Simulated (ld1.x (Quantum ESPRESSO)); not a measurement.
**Building the TM potential for Ac (Z = 89) (PBE, scalar-relativistic).**

* Element: Ac (Z = 89)
* Generator: ld1.x (Quantum ESPRESSO) 7.5
* Type: norm-conserving Troullier–Martins (Kleinman–Bylander form)
* Functional: PBE
* Relativity: scalar-relativistic
* Frozen core: [Rn]
* Valence charge: 3
* Reference configuration: 5f0 6d1 7s0 7p0 (charge +2)
* Partial waves: 7p (bound, empty): rc 4.20 bohr; 6d (bound): rc 3.65 bohr; 5f (bound, empty): rc 1.60 bohr; 7s (bound, empty): rc 3.20 bohr
* Local potential: the s channel
* Core correction: a·sin(br)/r model core inside 1.12 bohr

Poles of the logarithmic derivatives, all-electron (AE) and pseudo (PS). s: poles at -0.6, 2.4 (AE) and -0.6, 1.0, 3.4 (PS) Ry. p: poles at -2.4, 0.2, 3.5 (AE) and 0.1, 2.3, 4.9 (PS) Ry. d: poles at -0.8, 1.5 (AE) and -0.8, 1.7 (PS) Ry. f: poles at -0.9, 0.8, 3.5 (AE) and -0.9, 1.4 (PS) Ry. Test radius 4.56 bohr.

* Cutoffs needed: 8 Ry and 10 Ry (the cutoffs (Ry, on a coarse ladder) from which the occupation-weighted sum of valence levels, in a spherical-Bessel basis at the reference potential, stays within 10 and 1 mRy of its value at 400 Ry) The cutoffs count occupied waves only; the empty 5f level needs 80 Ry at the loose tolerance.
* Ghost test: no extra level below or beside the all-electron valence levels (p, d, f, s tested) (spherical-Bessel basis up to 400 Ry, 20 bohr box)
* Largest excitation error: -564 meV (all-electron minus pseudo) for 5f1 6d1 7s0 7p0, out of 7 test configurations

The calculation behind this took 1.9 s (wall time) on one thread (processor not recorded).
